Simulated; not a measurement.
# Ligand exchange: C3H7F + GaH2I → C2H4FI + GaH2(CH3)

Species: C3H7F (2-fluoropropane) `CC(C)F`, singlet; GaH2I `[GaH2][I]`, singlet; C2H4FI `CC(F)I`, singlet; GaH2(CH3), singlet. The partners trade CH3 for I: C–CH3 and Ga–I bonds give way to C–I and Ga–CH3.

Shapes, held fixed at every level: PBE0-D4/def2-TZVP. Programs: an electronic-structure code. Electronic energies: no zero-point or thermal term.

| level | kind | ΔE (kJ/mol) | less CCSD(T)/def2-TZVPP |
| --- | --- | --- | --- |
| HF/def2-SVP | Hartree–Fock | +218.1 | +47.3 |
| SPW92/def2-TZVPP | LDA | +165.5 | -5.3 |
| PBE-D4/def2-TZVPP | GGA | +161.7 | -9.1 |
| r2SCAN-D4/def2-TZVPP | meta-GGA | +171.3 | +0.5 |
| B3LYP-D4/def2-TZVPP | global hybrid | +169.6 | -1.2 |
| MP2/def2-TZVPP | perturbation theory | +170.4 | -0.4 |
| CCSD/def2-TZVPP | coupled cluster or CI | +176.0 | +5.2 |
| CCSD(T)/def2-TZVPP | coupled cluster or CI | +170.8 | 0.0 |

The highest level, CCSD(T)/def2-TZVPP, gives ΔE = +170.8 kJ/mol; the levels span +161.7 to +218.1. The column of differences is taken from that level and isn't an error. No measured value is set beside it here. For atoms past krypton def2 sets carry core potentials with scalar relativity. Relativity is left out for Ga. Outer-core shells of Ga, I are correlated, in sets that cover them unevenly.

Cost: 27 timed runs behind this (inputs of 4 to 11 atoms) took 0.6 s to 3.1 min of wall time each (median 3.2 s), on 2 threads (processor not recorded). For example: PBE-D4/def2-TZVPP single point (4 runs), 1.4 to 3.1 s each; PBE0-D4/def2-TZVP vibrational analysis (3 runs), 29 s to 2.4 min each. Each time covers all that its run computed. The program was a development build.
